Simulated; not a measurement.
Consider the substitution at a C–O bond: `N#COC(O)O` + silanol → `N#CO[SiH3]` + `OC(O)O`.

Isolated molecules relaxed with PBE0-D4/def2-TZVP; ΔE leaves out vibrations. CBS: MP2 limit from def2 TZ/QZ plus the TZ coupled-cluster correction, frozen cores. DFT in def2-TZVPP. One conformer a species, not always the lowest.

```json
{"level": "LDA (SPW92)", "ΔE (kJ/mol)": "3.4", "difference from CCSD(T)/CBS": "8.3"}
{"level": "r2SCAN-D4", "ΔE (kJ/mol)": "4.0", "difference from CCSD(T)/CBS": "8.9"}
{"level": "PBE0-D4", "ΔE (kJ/mol)": "-2.0", "difference from CCSD(T)/CBS": "2.9"}
{"level": "PBE-QIDH", "ΔE (kJ/mol)": "-3.9", "difference from CCSD(T)/CBS": "1.0"}
{"level": "RPA@PBE/def2-TZVPP", "ΔE (kJ/mol)": "-5.0", "difference from CCSD(T)/CBS": "-0.1"}
{"level": "CCSD(T)/def2-SVP", "ΔE (kJ/mol)": "-10.9", "difference from CCSD(T)/CBS": "-6.0"}
{"level": "HF/def2-TZVPP", "ΔE (kJ/mol)": "-11.9", "difference from CCSD(T)/CBS": "-7.0"}
{"level": "SCS-MP2/def2-TZVPP", "ΔE (kJ/mol)": "-5.6", "difference from CCSD(T)/CBS": "-0.7"}
{"level": "CCSD/def2-TZVPP", "ΔE (kJ/mol)": "-7.3", "difference from CCSD(T)/CBS": "-2.4"}
{"level": "HF/def2-QZVPP", "ΔE (kJ/mol)": "-12.2", "difference from CCSD(T)/CBS": "-7.3"}
{"level": "CCSD(T)/CBS", "ΔE (kJ/mol)": "-4.9", "difference from CCSD(T)/CBS": "0"}
```

Largest T1 diagnostic among the species: 0.014.

From BLYP to BHLYP (50 % exact exchange), in def2-TZVPP and without D4, ΔE moves by −7.0 kJ/mol. At CCSD(T), def2-SVP lies −6.0 kJ/mol from the extrapolated value and def2-TZVPP +0.9 kJ/mol.

CCSD(T)/CBS has its own doubt, a few kJ/mol and more with outer-core shells, so smaller differences from it don't rank the levels.

Wall-clock times of runs on species here (6 to 9 atoms): CCSD(T)/def2-SVP single point (4 runs), 0.4 to 4.3 s each; r2SCAN-D4/def2-TZVPP single point (4 runs), 2 to 4.2 s each; PBE0-D4/def2-TZVP relaxation (4 runs), 6 to 19 s each; PBE0-D4/def2-TZVP vibrational analysis (4 runs), 22 to 86 s each. They ran on 2 to 4 threads of Arm Neoverse V1 or Arm Neoverse V2 (where recorded). Some hosts were shared with other jobs. The program was a development build.
